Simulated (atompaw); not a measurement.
# Logarithmic derivatives: Ta (Z = 73), PAW (atompaw)

```json
{
 "Element": "tantalum",
 "Generator": "atompaw 4.2.0.5",
 "Type": "PAW",
 "Functional": "PBE",
 "Relativity": "scalar-relativistic",
 "Frozen core": "[Kr] 4d10 4f14",
 "Valence charge": "13",
 "Reference configuration": "5s2 5p6 5d3 6s2 6p0",
 "Partial waves": "5s (bound): rc 1.45 bohr; 6s (bound): rc 2.65 bohr; 5p (bound): rc 2.30 bohr; 6p (bound, empty): rc 2.65 bohr; 5d (bound): rc 2.65 bohr; 5d channel at 3.45 Ry: rc 2.65 bohr",
 "Local potential": "ultrasoft scheme with l = 3 at 0.5 Ry, radius 1.95 bohr",
 "Core correction": "smooth core density matched at 1.70 bohr",
 "Augmentation charge": "sinc compensation charge, radius 2.60 bohr; PAW radius 2.65 bohr; waves and projectors: custom polynom2 7 10 vanderbiltortho"
}
```

The phase is arctan(r·u′/u) with u = r·R(r), unwrapped; energies in Ry, scanned from -7 to 5 Ry. A pole is an energy at which the radial function vanishes at the test radius. The pseudo phase is shifted by a multiple of π to meet the all-electron one at the reference energy, and phase errors are pseudo minus all-electron; the curves can meet again beyond the range given. Levels narrower than the energy grid can be missing from the lists of poles.

Question: For each channel, where are the poles, and over which energies does the pseudopotential scatter like the atom?

Answer:

```
channel  radius (bohr)  reference energy (Ry)  poles, all-electron  poles, pseudo  unbroken range about the reference energy with phases within 0.05 rad  phase error 1 Ry above the reference energy (rad)
      s           2.67                  -0.40          -5.33, 2.23    -5.33, 1.99                                                              below 3.0                                             -0.010
      p           2.67                  -0.10          -2.80, 3.87          -2.80                                                              below 0.8                                             +0.064
      d           2.67                  -0.26                 0.40           0.43                                                        the whole range                                             +0.013
```

Phases in the s channel:

```csv
E (Ry),all-electron,pseudo
-7.00,1.413,1.413
-6.52,1.405,1.404
-6.04,1.392,1.391
-5.56,1.351,1.349
-5.08,-1.730,-1.731
-4.60,-1.758,-1.759
-4.12,-1.776,-1.778
-3.64,-1.796,-1.798
-3.16,-1.820,-1.822
-2.68,-1.853,-1.855
-2.20,-1.899,-1.901
-1.72,-1.972,-1.974
-1.24,-2.105,-2.107
-0.76,-2.413,-2.415
-0.28,-3.252,-3.253
0.20,-4.110,-4.117
0.68,-4.430,-4.441
1.16,-4.569,-4.584
1.64,-4.648,-4.667
2.12,-4.702,-4.727
2.60,-4.744,-4.780
3.08,-4.782,-4.835
3.56,-4.819,-4.907
4.04,-4.861,-5.027
4.52,-4.914,-5.318
5.00,-4.993,-6.371
```

Timing: the atompaw run behind this took 11 s of wall time on one thread (processor not recorded).
